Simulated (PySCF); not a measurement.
**At⁺ (astatine, charge +1) across methods**

[Xe] 4f14 5d10 6s1 6p5, high-spin 3P determinant (an excited configuration). Calculation: PySCF 2.14, in aug-cc-pVTZ-PP with one added diffuse shell each of d, f type with ECP60MDF (6s5p5d3f, 67 functions); scalar relativity through the core potential.

| method | E (hartree) | mean ε 6s α (eV) | mean ε 6p α (eV) | mean ε 6p β (eV) | Σ⟨r²⟩ (bohr²) | ⟨S²⟩ |
| --- | --- | --- | --- | --- | --- | --- |
| TPSSh | -261.5329 | -30.407 | -16.430 | -14.851 | 59.02 | 2.005 |
| UHF | -260.50608 | -37.445 | -20.321 | -16.583 | 60.03 | 2.020 |
| r2SCAN | -261.7242 | -30.331 | -16.304 | -14.601 | 58.95 | 2.010 |
| BHandHLYP | -261.4996 | -33.626 | -18.201 | -16.017 | 59.34 | 2.007 |
| M06-2X | -261.4901 | -34.768 | -18.720 | -15.889 | 59.04 | 2.019 |
| LDA | -261.2811 | -29.617 | -15.920 | -14.739 | 58.97 | 2.002 |
| PBE | -261.6322 | -29.373 | -15.802 | -14.502 | 59.01 | 2.004 |
| PBE0 | -261.6114 | -31.641 | -17.135 | -15.326 | 59.03 | 2.005 |

Q: Estimate the same row for r2SCAN0.

A: E (hartree) = -261.6655; mean ε 6s α (eV) = -32.365; mean ε 6p α (eV) = -17.495; mean ε 6p β (eV) = -15.379; Σ⟨r²⟩ (bohr²) = 59.03; ⟨S²⟩ = 2.011.

Energies and moments cover only the electrons outside the core potential. Spin-orbit coupling, absent here, splits the open shell strongly.
